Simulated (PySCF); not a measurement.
A species of formula C3H9N3Si2 has this rotational fingerprint, computed with PBE0/def2-SVPD in PySCF (dipole) on a GFN2-xTB geometry, gas phase:

| Item | Value |
| --- | --- |
| Rotational constants | A = 2052, B = 909.8, C = 795.6 MHz |
| Dipole components | \|μa\| = 2.27 D, \|μb\| = 3.40 D, \|μc\| = 0.03 D |
| Inertial defect | -166.55 u·Å² |
| κ | -0.82 |

Question: Which candidate fits, each taken in the one conformer that was computed?
A. `[CH2:1]=[N:2][Si@H:3]([C:4]#[N:5])[N:6]([CH3:7])[SiH3:8]` with C1–N2–Si3–C4 -120°, N2–Si3–N6–C7 160°
B. `[N:1]#[C:2][Si@H:3]1[NH:4][CH2:5][CH2:6][NH:7][SiH2:8]1` with C2–Si3–N4–C5 160°, Si3–N4–C5–C6 -64°, N4–C5–C6–N7 73°, C5–C6–N7–Si8 -66°
C. `[N:1]#[C:2][Si:3]([NH2:4])([NH2:5])[SiH:6]1[CH2:7][CH2:8]1` with C2–Si3–N4–H 78° and -64°, C2–Si3–N5–H 173° and -48°, C2–Si3–Si6–C7 -141°
D. `[SiH3:1][CH2:2][SiH2:3][c:4]1[n:5][cH:6][n:7][nH:8]1` with Si1–C2–Si3–C4 -63°, C2–Si3–C4–N5 -18°
E. `[CH3:1][N:2]1[CH2:3][Si@H:4]([C:5]#[N:6])[NH:7][SiH2:8]1` with C1–N2–C3–Si4 179°, N2–C3–Si4–C5 126°, C3–Si4–N7–Si8 -5°, Si4–N7–Si8–N2 -2°

Answer: C. It is N#C[Si](N)(N)[SiH]1CC1, an asymmetric top, point group C1. The candidates at the same level (rigid rotor, commonest isotopes):

| SMILES | A (MHz) | B (MHz) | C (MHz) | μa (D) | μb (D) | μc (D) | Δ (u·Å²) | point group | rotor |
| --- | --- | --- | --- | --- | --- | --- | --- | --- | --- |
| C=N[Si@H](C#N)N(C)[SiH3] | 1599 | 1204 | 788.1 | 2.25 | 2.87 | 2.35 | -94.58 | C1 | asymmetric top |
| [SiH3]C[SiH2]c1ncn[nH]1 | 2635 | 844.9 | 709.5 | 0.85 | 2.08 | 0.53 | -77.67 | C1 | asymmetric top |
| N#C[Si](N)(N)[SiH]1CC1 | 2052 | 909.8 | 795.6 | 2.27 | 3.40 | 0.03 | -166.55 | C1 | asymmetric top |
| N#C[Si@H]1NCCN[SiH2]1 | 2326 | 1048 | 814.1 | 4.89 | 1.09 | 0.95 | -78.79 | C1 | asymmetric top |
| CN1C[Si@H](C#N)N[SiH2]1 | 2703 | 930.2 | 792.4 | 3.51 | 0.40 | 1.59 | -92.48 | C1 | asymmetric top |

`CN1C[Si@H](C#N)N[SiH2]1` has A 32 % too high; `N#C[Si@H]1NCCN[SiH2]1` has B 15 % too high; `C=N[Si@H](C#N)N(C)[SiH3]` has B 32 % too high; `[SiH3]C[SiH2]c1ncn[nH]1` has A 28 % too high. No structure here is proved a minimum.

Run times: 5 timed runs behind this (TDDFT PBE0/def2-SVPD; inputs of 17 atoms) needed 1.7 to 2.4 min of wall time each (median 2 min), on one thread of Arm Neoverse N1 or Intel Xeon at 2.5 GHz. The hosts were shared with other jobs.
